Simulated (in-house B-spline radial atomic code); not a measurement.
Inner levels of protactinium as electrons are removed. A shift is the extra binding of the orbital against the neutral atom ([Rn] 5f2 6d1 7s2). Computed with a radial B-spline atomic code at the basis-set limit: non-relativistic Hartree-Fock, average of the configuration, point nuclei.

This level leaves out relativity, spin-orbit splitting included, which matters for heavy ions.

| ion | configuration | shift of 5p (eV) | shift of 5d (eV) | shift of 3d (eV) | radius of 5p (bohr) | radius of 5d (bohr) | radius of 3d (bohr) | Σ<r²> (bohr²) | change of density at nucleus (bohr⁻³) |
| --- | --- | --- | --- | --- | --- | --- | --- | --- | --- |
| Pa14+ | [Xe] 4f14 5d9 | 212.27 | 210.32 | 227.42 | 0.78791 | 0.8576 | 0.14273 | 18.21 | -109.56 |
| Pa15+ | [Xe] 4f14 5d8 | 237.87 | 236.09 | 258.75 | 0.78232 | 0.84786 | 0.14272 | 17.144 | -90.486 |
| Pa16+ | [Xe] 4f14 5d7 | ? | ? | ? | ? | ? | ? | ? | ? |
| Pa17+ | [Xe] 4f14 5d6 | ? | ? | ? | ? | ? | ? | ? | ? |
| Pa18+ | [Xe] 4f14 5d5 | 317.14 | 316.08 | 357.21 | 0.76594 | 0.82072 | 0.14268 | 14.211 | -28.003 |
| Pa19+ | [Xe] 4f14 5d4 | 344.36 | 343.62 | 391.49 | 0.76062 | 0.81227 | 0.14267 | 13.311 | -5.43 |
| Pa20+ | [Xe] 4f14 5d3 | 371.98 | 371.57 | 426.47 | 0.75538 | 0.80409 | 0.14266 | 12.446 | 18.025 |
| Pa21+ | [Xe] 4f14 5d2 | 399.98 | 399.94 | 462.16 | 0.7502 | 0.79615 | 0.14264 | 11.612 | 42.337 |

Q: Fill in the row of Pa16+.

A: shift of 5p (eV): 263.88; shift of 5d (eV): 262.31; shift of 3d (eV): 290.84; radius of 5p (bohr): 0.77679; radius of 5d (bohr): 0.83849; radius of 3d (bohr): 0.14271; Σ<r²> (bohr²): 16.125; change of density at nucleus (bohr⁻³): -70.547.

Q: Fill in the row of Pa17+.

A: shift of 5p (eV): 290.31; shift of 5d (eV): 288.98; shift of 3d (eV): 323.66; radius of 5p (bohr): 0.77133; radius of 5d (bohr): 0.82945; radius of 3d (bohr): 0.1427; Σ<r²> (bohr²): 15.148; change of density at nucleus (bohr⁻³): -49.712.

Time and hardware: 9 timed runs behind this took 0.07 to 0.26 s of wall time each (median 0.12 s), on one thread (processor not recorded).
